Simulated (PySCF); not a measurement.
The aim was a calculation of ClZn (SMILES [Cl][Zn+]), charge +1, singlet, at a GFN2-xTB geometry (such geometries of metal compounds can be far from the true shape) with B3LYP/def2-SVP, IEF-PCM(water) (PySCF).

PySCF was given this input:
```python
from pyscf import gto, scf, dft, solvent

mol = gto.Mole()
mol.atom = '''
    Zn   -0.000000   -0.000000   -0.732351
    Cl    0.000000    0.000000    1.292384
'''
mol.basis = 'def2-svp'
mol.charge = 1
mol.spin = 0
mol.verbose = 3
mol.build()

mf = dft.RKS(mol)
mf.xc = 'b3lyp'
mf = mf.PCM()
mf.with_solvent.method = 'IEF-PCM'
mf.with_solvent.eps = 'water'
mf.kernel()
```

It wrote (shortened):

```
WARN: PCM is an experimental feature. It is still in testing.
Features and APIs may be changed in the future.

Traceback (most recent call last):
  File "input.py", line 19, in <module>
  File "<string>", line 2, in kernel
  File "site-packages/pyscf/scf/hf.py", line 2099, in scf
  File "site-packages/pyscf/scf/hf.py", line 132, in kernel
  File "site-packages/pyscf/solvent/_attach_solvent.py", line 88, in get_veff
  File "site-packages/pyscf/solvent/ddcosmo.py", line 764, in kernel
  File "site-packages/pyscf/solvent/pcm.py", line 470, in _get_vind
  File "site-packages/pyscf/solvent/pcm.py", line 433, in build
TypeError: unsupported operand type(s) for -: 'str' and 'float'
```

What went wrong, and how is it mended?

Eps was given the solvent's name. The run stops with an error: `TypeError: unsupported operand type(s) for -: 'str' and 'float'`. Mend: 78.3553.
```diff
 mf.with_solvent.method = 'IEF-PCM'
-mf.with_solvent.eps = 'water'
+mf.with_solvent.eps = 78.3553
 mf.kernel()
```
The mended run converges to -2239.13902 Eh.
